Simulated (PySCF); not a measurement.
O3Re, doublet, geometry from GFN2-xTB (such geometries of metal compounds can be far from the true shape) (the multiplicity is a formal guess) (core potentials on Re); PBE/def2-SVP, IEF-PCM(chloroform) (PySCF).

PySCF was given this input:
```python
from pyscf import gto, scf, dft, solvent

mol = gto.M(
    atom='''
Re   -0.00000000    0.00000000   -0.00000000
O    -1.11919817   -1.20806922   -0.09827581
O    -0.12030461    1.31803860   -0.98488324
O     1.23950278   -0.10996938    1.08315905
''',
    basis='def2-svp',
    ecp={'Re': 'def2-svp'},
    spin=1,
    verbose=4,
)

mf = dft.UKS(mol)
mf.xc = 'pbe'
mf = mf.PCM()
mf.with_solvent.method = 'IEF-PCM'
mf.with_solvent.eps = 4.7113
mf.kernel()
mf.analyze()
```

What the program printed (banner, timings and long lists left out):

```
PySCF version 2.14.0

[INPUT] verbose = 4
[INPUT] num. atoms = 4
[INPUT] num. electrons = 39
[INPUT] charge = 0
[INPUT] spin (= nelec alpha-beta = 2S) = 1
[INPUT] symmetry False subgroup None
[INPUT] Mole.unit = angstrom
[INPUT] Symbol           X                Y                Z      unit          X                Y                Z       unit  Magmom
[...]
nuclear repulsion = 151.030694557376
number of shells = 30
number of NR pGTOs = 129
number of NR cGTOs = 74
basis = def2-svp
ecp = {'Re': 'def2-svp'}

******** <class 'pyscf.solvent._attach_solvent.PCMUKS'> ********
method = PCMUKS
initial guess = minao
damping factor = 0
level_shift factor = 0
DIIS = <class 'pyscf.scf.diis.CDIIS'>
diis_start_cycle = 1
diis_space = 8
diis_damp = 0
SCF conv_tol = 1e-09
SCF conv_tol_grad = None
SCF max_cycles = 50
direct_scf = True
direct_scf_tol = 1e-13
number electrons alpha = 20  beta = 19
XC library pyscf.dft.libxc version 7.1.2
    S. Lehtola, C. Steigemann, M. J. T. Oliveira, and M. A. L. Marques,  SoftwareX 7, 1–5 (2018)
XC functionals = pbe
    J. P. Perdew, K. Burke, and M. Ernzerhof,  Phys. Rev. Lett. 77, 3865 (1996)
    J. P. Perdew, K. Burke, and M. Ernzerhof,  Phys. Rev. Lett. 78, 1396 (1997)
    J. P. Perdew, K. Burke, and M. Ernzerhof,  Phys. Rev. Lett. 77, 3865 (1996)
    J. P. Perdew, K. Burke, and M. Ernzerhof,  Phys. Rev. Lett. 78, 1396 (1997)
radial grids:
    Treutler-Ahlrichs [JCP 102, 346 (1995); DOI:10.1063/1.469408] (M4) radial grids

becke partition: Becke, JCP 88, 2547 (1988); DOI:10.1063/1.454033
pruning grids: <function nwchem_prune>
grids dens level: 3
symmetrized grids: False
atomic radii adjust function: <function treutler_atomic_radii_adjust>
small_rho_cutoff = 0
******** <class 'pyscf.solvent.pcm.PCM'> (In testing) ********

WARN: PCM is an experimental feature. It is still in testing.
Features and APIs may be changed in the future.

lebedev_order = 29 (302 grids per sphere)
eps = 4.7113
frozen = False
Set gradient conv threshold to 3.16228e-05
tot grids = 66560
PCM E_diel = -0.0763829546279546
Solvent Energy = -0.0763829546279546
init E= -291.793294838431

PCM E_diel = -0.0292774203280419
Solvent Energy = -0.0292774203280419
cycle= 1 E= -302.981136428013  delta_E= -11.2  |g|= 1.33  |ddm|= 5.55

PCM E_diel = -0.0821793945825379
Solvent Energy = -0.0821793945825379
cycle= 2 E= -296.842120628873  delta_E= 6.14  |g|=  3.7  |ddm|= 4.37
PCM E_diel = -0.0127790525200379
Solvent Energy = -0.0127790525200379
cycle= 3 E= -303.599154123258  delta_E= -6.76  |g|= 0.386  |ddm|= 3.99
PCM E_diel = -0.00504990639786979
Solvent Energy = -0.00504990639786979
cycle= 4 E= -303.658212620906  delta_E= -0.0591  |g|= 0.166  |ddm|= 0.603
PCM E_diel = -0.00659200458719656
Solvent Energy = -0.00659200458719656
cycle= 5 E= -303.671732462676  delta_E= -0.0135  |g|= 0.0137  |ddm|= 0.207
PCM E_diel = -0.00647723850706157
Solvent Energy = -0.00647723850706157
cycle= 6 E= -303.671771324287  delta_E= -3.89e-05  |g|= 0.00971  |ddm|= 0.012
PCM E_diel = -0.00646353781353896
Solvent Energy = -0.00646353781353896
cycle= 7 E= -303.671797881247  delta_E= -2.66e-05  |g|= 0.00553  |ddm|= 0.00932
PCM E_diel = -0.0064403123099733
Solvent Energy = -0.0064403123099733
cycle= 8 E= -303.67181091755  delta_E= -1.3e-05  |g|= 0.000783  |ddm|= 0.00425
PCM E_diel = -0.00642907669217671
Solvent Energy = -0.00642907669217671
cycle= 9 E= -303.671811299954  delta_E= -3.82e-07  |g|= 0.000149  |ddm|= 0.00126
PCM E_diel = -0.00643088308705745
Solvent Energy = -0.00643088308705745
cycle= 10 E= -303.671811299129  delta_E= 8.25e-10  |g|= 0.000167  |ddm|= 0.000187
PCM E_diel = -0.00643108235275489
Solvent Energy = -0.00643108235275489
cycle= 11 E= -303.671811310464  delta_E= -1.13e-08  |g|= 1.66e-05  |ddm|= 0.000126
PCM E_diel = -0.00643102444264379
Solvent Energy = -0.00643102444264379
cycle= 12 E= -303.671811310634  delta_E= -1.71e-10  |g|= 2.01e-06  |ddm|= 2.72e-05
PCM E_diel = -0.00643101117640068
Solvent Energy = -0.00643101117640068
Extra cycle  E= -303.671811310634  delta_E= 2.27e-13  |g|= 2.18e-06  |ddm|= 3.57e-06
converged SCF energy = -303.671811310634  <S^2> = 0.7552871  2S+1 = 2.0052801
**** SCF Summaries ****
Total Energy =                        -303.671811310634212
Nuclear Repulsion Energy =             151.030694557375654
One-electron Energy =                 -742.625212682991560
Two-electron Energy =                  287.929137826158069
Two-electron Coulomb Energy =          322.007933744476532
DFT Exchange-Correlation Energy =      -34.078795918318463
**** MO energy ****
                             alpha | beta                alpha | beta
[...]
spin_pop of  0 Re 5s        0.00037
spin_pop of  0 Re 6s        0.36244
spin_pop of  0 Re 7s        0.01908
spin_pop of  0 Re 8s        0.00287
spin_pop of  0 Re 9s        0.00053
spin_pop of  0 Re 10s        0.00174
spin_pop of  0 Re 5px       0.00312
spin_pop of  0 Re 5py       0.00231
spin_pop of  0 Re 5pz       0.00441
spin_pop of  0 Re 6px       0.00052
spin_pop of  0 Re 6py       0.00057
spin_pop of  0 Re 6pz       0.00027
spin_pop of  0 Re 7px      -0.00042
spin_pop of  0 Re 7py      -0.00038
spin_pop of  0 Re 7pz      -0.00056
spin_pop of  0 Re 5dxy      0.04185
spin_pop of  0 Re 5dyz      0.16770
spin_pop of  0 Re 5dz^2     0.02291
spin_pop of  0 Re 5dxz      0.08345
spin_pop of  0 Re 5dx2-y2    0.11974
spin_pop of  0 Re 6dxy      0.00799
spin_pop of  0 Re 6dyz      0.02480
spin_pop of  0 Re 6dz^2     0.00495
spin_pop of  0 Re 6dxz      0.02484
spin_pop of  0 Re 6dx2-y2    0.03535
spin_pop of  0 Re 5f-3     -0.00004
spin_pop of  0 Re 5f-2      0.00050
spin_pop of  0 Re 5f-1      0.00005
spin_pop of  0 Re 5f+0      0.00096
spin_pop of  0 Re 5f+1      0.00292
spin_pop of  0 Re 5f+2      0.00194
spin_pop of  0 Re 5f+3      0.00113
spin_pop of  1 O 1s        0.00000
spin_pop of  1 O 2s        0.00942
spin_pop of  1 O 3s        0.01274
spin_pop of  1 O 2px       0.00315
spin_pop of  1 O 2py       0.00847
spin_pop of  1 O 2pz      -0.01662
spin_pop of  1 O 3px       0.00087
spin_pop of  1 O 3py       0.00052
spin_pop of  1 O 3pz       0.00121
spin_pop of  1 O 3dxy     -0.00002
spin_pop of  1 O 3dyz      0.00020
spin_pop of  1 O 3dz^2     0.00002
spin_pop of  1 O 3dxz      0.00012
spin_pop of  1 O 3dx2-y2    0.00004
spin_pop of  2 O 1s        0.00000
spin_pop of  2 O 2s        0.00943
spin_pop of  2 O 3s        0.01226
spin_pop of  2 O 2px      -0.01202
spin_pop of  2 O 2py       0.01187
spin_pop of  2 O 2pz      -0.00486
spin_pop of  2 O 3px       0.00090
spin_pop of  2 O 3py       0.00046
spin_pop of  2 O 3pz       0.00124
spin_pop of  2 O 3dxy      0.00015
spin_pop of  2 O 3dyz      0.00002
spin_pop of  2 O 3dz^2     0.00005
spin_pop of  2 O 3dxz      0.00014
spin_pop of  2 O 3dx2-y2    0.00001
spin_pop of  3 O 1s        0.00000
spin_pop of  3 O 2s        0.00936
spin_pop of  3 O 3s        0.01538
spin_pop of  3 O 2px       0.00661
spin_pop of  3 O 2py      -0.00922
spin_pop of  3 O 2pz      -0.00235
spin_pop of  3 O 3px       0.00076
spin_pop of  3 O 3py       0.00035
spin_pop of  3 O 3pz       0.00109
spin_pop of  3 O 3dxy      0.00007
spin_pop of  3 O 3dyz      0.00009
spin_pop of  3 O 3dz^2     0.00008
spin_pop of  3 O 3dxz      0.00005
spin_pop of  3 O 3dx2-y2    0.00004
In total            20.00000 | 19.00000
Dipole moment(X, Y, Z, Debye):  0.00085, -0.00060, -0.00104
```
